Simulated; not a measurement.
The numbers below are computed, except where a source is named.
Problem. Level of theory: scalar-relativistic Kohn-Sham, PBE, spin-polarised, spherical densities, finite nucleus; open shells are filled with parallel spins first (spin-orbit coupling, left out, can overturn this in heavy ions); Fermi nuclear charge, rms radius of each element as measured or else 0.836 A^(1/3) + 0.57 fm (a radial shooting solver on a logarithmic mesh with Libxc functionals). Response by self-consistent Sternheimer equations with the Hartree and adiabatic LDA kernel, the relativistic mass of each level held fixed and spin-orbit coupling left out. For heavy and open-shell atoms this level of theory can miss by tens of per cent. Rank Fe2+, H, O3+, Lr, Nb+, Nb, Ar+, Ti (NIST ground configurations) by static dipole polarisability, largest first.

Solution. Lr 158.4, Ti 99.01, Nb 91.11, Nb+ 28.28, Ar+ 7.069, H 5.620, Fe2+ 4.128, O3+ 1.313 bohr^3.

Run times: 8 timed runs behind this took 0.16 to 5.6 s of wall time each (median 1.6 s), on one thread (processor not recorded).
